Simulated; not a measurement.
One elementary step

Start structure (CH₁₁AlN₂, closed shell), relaxed at PBE0-D4/def2-TZVP:

| atom | x (Å) | y (Å) | z (Å) |
| --- | --- | --- | --- |
| Al1 | -0.2144 | -0.5601 | -0.7925 |
| C2 | 0.3847 | -2.4184 | -1.0789 |
| H3 | 0.1633 | 0.5423 | -1.9064 |
| H4 | -1.6817 | -0.3503 | -0.1377 |
| H5 | -1.2462 | 2.9169 | 1.7519 |
| N6 | -0.8541 | 2.4228 | 0.9600 |
| H7 | 0.9011 | -0.4791 | 1.5597 |
| N8 | 0.9150 | 0.1298 | 0.7489 |
| H9 | -0.1718 | -2.8886 | -1.8966 |
| H10 | 1.4449 | -2.4784 | -1.3486 |
| H11 | 0.2333 | -3.0493 | -0.1960 |
| H12 | -1.5653 | 1.7876 | 0.6055 |
| H13 | -0.6802 | 3.1041 | 0.2305 |
| H14 | 0.4878 | 1.0381 | 1.0096 |
| H15 | 1.8834 | 0.2822 | 0.4905 |

The step: CH₈AlN ([CH3][AlH2][NH3]) + NH₃ → AlN₂H₇ ([NH2][AlH2][NH3]) + CH₄; bonds formed: Al1–N6, C2–H7; bonds broken: Al1–C2, H7–N8. Basis: def2-TZVPP and def2-QZVPP; cores frozen in the correlated methods. Extrapolation: Hartree–Fock as exp(−7.88 √X), correlation as X^−2.97. Energies below are by CCSD(T) at an estimated basis limit (MP2 extrapolated from triple and quadruple zeta, plus CCSD(T) − MP2 in triple zeta).

Q: What are the electronic barrier and the energy of the step, from the start structure to the end structure? (Judge from chemistry; the value comes from the calculation.)

A: The calculation gives: Barrier 135.5 kJ/mol; step energy -50.8 kJ/mol (downhill); reverse barrier, their difference, 186.2 kJ/mol. Barrier and step energy count from the start structure, the reverse barrier from the end structure.

The saddle point: One imaginary mode of 1285i cm⁻¹.
```csv
pair,start (Å),saddle (Å),end (Å)
Al1–N6,3.52,2.20,2.07
C2–H7,3.32,1.49,1.09
Al1–C2,1.97,2.25,3.78
H7–N8,1.01,1.25,2.97
```

Zero-point energy (harmonic, PBE0-D4): ZPE is 329.2 kJ/mol at the start and 317.6 kJ/mol at the saddle, so the barrier goes from 135.5 to 123.8 kJ/mol.

T1 diagnostic: at most 0.009.

Labels in which every atom is bracketed show which atoms are joined, not bond orders.

For scale, one of the runs: CCSD(T)/def2-TZVPP, 289 basis functions, launched by `dft run in.yaml --threads 8 --pin off --events-out ev --progress --plain --max-ram 19148MiB`. The run took 95 s on 8 CPU threads of an Arm Neoverse V2 (shared host), with 9 GiB of host memory at its peak.
